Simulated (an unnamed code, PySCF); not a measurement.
Al(Cl)(OMe)(SeH) (CH₄AlClOSe), SMILES C[O][Al]([SeH])[Cl]. Atoms are numbered in the order given.

```xyz
9

Al     0.1594    -0.2795    -0.1147
Cl     1.8683    -0.7450     1.0070
O     -0.3012    -1.2538    -1.4047
C      0.1254    -2.4140    -2.0629
H      0.3343    -2.1953    -3.1243
H      1.0419    -2.8369    -1.6123
H     -0.6630    -3.1853    -2.0253
Se    -1.1087     1.5477     0.3836
H     -0.2215     1.8985     1.4983
```
Charge 0, spin multiplicity 1.

Geometry optimised at ωB97X-D3(BJ)/def2-SVP. The structure was generated by enumeration; whether it is a known compound was not checked. One conformer was computed; it need not be the lowest.

Two levels are set side by side: PBE-D3(BJ)/def2-SVP (unnamed code) and ωB97X-D3(BJ)/def2-SVP (PySCF). Each level has its own optimised geometry; the coordinates shown are those of the second. Frequencies come from the Hessian of PySCF at each geometry. Differences are taken from unrounded values.

```json
[
 {"quantity": "mean bond length (Å)", "ωB97X-D3(BJ)": "1.530"},
 {"quantity": "bond Al1–Cl2 (Å)", "ωB97X-D3(BJ)": "2.096"},
 {"quantity": "bond Al1–O3 (Å)", "ωB97X-D3(BJ)": "1.681"},
 {"quantity": "bond Al1–Se8 (Å)", "ωB97X-D3(BJ)": "2.279"},
 {"quantity": "bond O3–C4 (Å)", "ωB97X-D3(BJ)": "1.400"},
 {"quantity": "bond C4–H5 (Å)", "ωB97X-D3(BJ)": "1.104"},
 {"quantity": "bond C4–H6 (Å)", "ωB97X-D3(BJ)": "1.105"},
 {"quantity": "bond C4–H7 (Å)", "ωB97X-D3(BJ)": "1.104"},
 {"quantity": "bond Se8–H9 (Å)", "ωB97X-D3(BJ)": "1.467"},
 {"quantity": "highest harmonic wavenumber (cm⁻¹)", "ωB97X-D3(BJ)": "3130"},
 {"quantity": "mean harmonic wavenumber (cm⁻¹)", "ωB97X-D3(BJ)": "1108"},
 {"quantity": "zero-point energy (kcal/mol)", "ωB97X-D3(BJ)": "33.26"}
]
```

Problem. What does PBE-D3(BJ) give, and how far is it from ωB97X-D3(BJ)? (Estimate from the structure and the level; the computed values follow.)

Solution. 
| quantity | PBE-D3(BJ) | PBE-D3(BJ) minus ωB97X-D3(BJ) |
|---|---|---|
| mean bond length (Å) | 1.544 | 0.015 |
| bond Al1–Cl2 (Å) | 2.116 | 0.019 |
| bond Al1–O3 (Å) | 1.700 | 0.019 |
| bond Al1–Se8 (Å) | 2.309 | 0.030 |
| bond O3–C4 (Å) | 1.405 | 0.005 |
| bond C4–H5 (Å) | 1.113 | 0.009 |
| bond C4–H6 (Å) | 1.114 | 0.009 |
| bond C4–H7 (Å) | 1.113 | 0.009 |
| bond Se8–H9 (Å) | 1.486 | 0.019 |
| highest harmonic wavenumber (cm⁻¹) | 3008 | -122 |
| mean harmonic wavenumber (cm⁻¹) | 1059 | -49 |
| zero-point energy (kcal/mol) | 31.79 | -1.46 |

Exact exchange shortens and stiffens bonds; PBE has none. Differences between two approximate levels are no errors against the true value.
